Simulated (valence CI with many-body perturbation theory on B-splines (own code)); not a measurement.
## Energy levels of Ds⁴⁶⁺

Method: relativistic CI+MBPT: four valence electrons over a frozen Dirac-Fock core [Kr] 4d10 4f14, radial functions for each j: 9 s, 9 p, 8 d, 6 f, 3 g, 1 h, with the one-electron correlation potential Σ1, the two-electron term Σ2, the three-electron term Σ3, Breit, model QED; selected CI, second order for the rest, scaled by the run's own slope (own B-spline code, finite nucleus).

No measured spectrum was set against this ion. As an estimate, large intervals hold to a few tenths of a per cent, small ones and those within an open d or f shell to about a per cent. The list stops below the first excitations out of the core. The start configuration was taken from a lighter ion of the sequence.

Levels 1 to 5 of 5, with energies above the lowest level, (5s^2 5p1/2^2) J=0. "Leading %" is the weight of the configuration and term that name the level; weights of strongly mixed levels are sums over their largest components and can fall short, so below about 35 % the name and the second component can differ from the true leading terms, or belong to a minority configuration. In the jj column 3d3/2^4 stands for four electrons in 3d with j = 3/2. Lifetimes count E1, E2, E3, M1 and M2 decay at the calculated energies, and are blank where another channel may lead or the interval is too uncertain; long ones can be off by a factor of two.

```
No.  Configuration  Term  J  E (eV)  Leading %                Leading jj  Lifetime      g
  1         5s²5p²    ³P  0    0.00         68      5s^2 5p1/2^2 (100 %)                 
  2         5s²5p²    ³P  1  235.17        100  5s^2 5p1/2 5p3/2 (100 %)   14.0 ns  1.497
  3         5s²5p²    ¹D  2  238.57         65  5s^2 5p1/2 5p3/2 (100 %)   41.0 ns  1.166
  4          5s5p³   ³P°  2  342.73         48   5s 5p1/2^2 5p3/2 (99 %)   21.2 ps  1.517
  5          5s5p³   ³D°  1  354.21         30   5s 5p1/2^2 5p3/2 (97 %)    407 fs  1.129
```

The ionisation energy to 5s²5p ²P°1/2 of the next ion comes out as 2129.2 eV. All 5 levels together are meant to be complete up to 361.97 eV.

The calculation behind this needed 86 s on one thread of Arm Neoverse V1. The host was shared with other jobs, which can slow a run.
